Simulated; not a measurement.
Species: As2+. Configuration: [Ar] 3d10 4s2 4p0.75 4d0.25 (fractional occupations, a model configuration). Method: scalar-relativistic Kohn-Sham, B86b exchange with PBE correlation, spin-polarised, spherical densities, finite nucleus; open shells are filled with parallel spins first; Fermi nuclear charge, rms radius 4.0968 fm; computed with a radial shooting solver on a logarithmic mesh with Libxc functionals.

Normalised radial functions P(r) = r R(r), r in bohr:

```
   r/bohr * 4s up (the largest magnitude, 0.843, reaches the edge; | marks zero)
  0.00271                             |*
  0.00313                             |*
 0.003615                             | *
 0.004175                             | *
  0.00486                             | *
 0.005613                             | *
 0.006482                             |  *
 0.007486                             |  *
 0.008645                             |  *
 0.009984                             |   *
  0.01153                             |   *
  0.01332                             |   *
  0.01538                             |   *
  0.01776                             |    *
  0.02051                             |    *
  0.02369                             |    *
  0.02736                             |    *
   0.0316                             |   *
  0.03649                             |   *
  0.04214                             |  *
  0.04906                             | *
  0.05666                             *
  0.06543                            *|
  0.07557                          *  |
  0.08727                        *    |
   0.1008                       *     |
   0.1164                     *       |
   0.1344                     *       |
   0.1552                     *       |
   0.1793                       *     |
   0.2071                         *   |
   0.2391                             *
   0.2762                             |   *
   0.3189                             |       *
   0.3683                             |          *
   0.4254                             |            *
   0.4952                             |           *
   0.5719                             |         *
   0.6605                             |    *
   0.7628                           * |
    0.881                    *        |
    1.017             *               |
    1.175       *                     |
    1.357   *                         |
    1.567  *                          |
     1.81   *                         |
     2.09       *                     |
    2.414           *                 |
    2.788                *            |
     3.22                     *       |
    3.718                        *    |
    4.294                           * |
    4.999                            *|
    5.773                             *
    6.668                             *
      7.7                             *
    8.893                             *
    10.27                             *
    11.86                             *
     13.7                             *
```

4s up: eigenvalue -34.604 eV, 3 radial nodes at r = 0.0584, 0.240, 0.731 bohr, <r> = 1.80 bohr, 90 % of the charge inside 2.65 bohr.

Run time: the calculation behind this took 0.29 s (wall time) on one thread of Arm Neoverse N1. The host was shared with other jobs, which can slow a run.
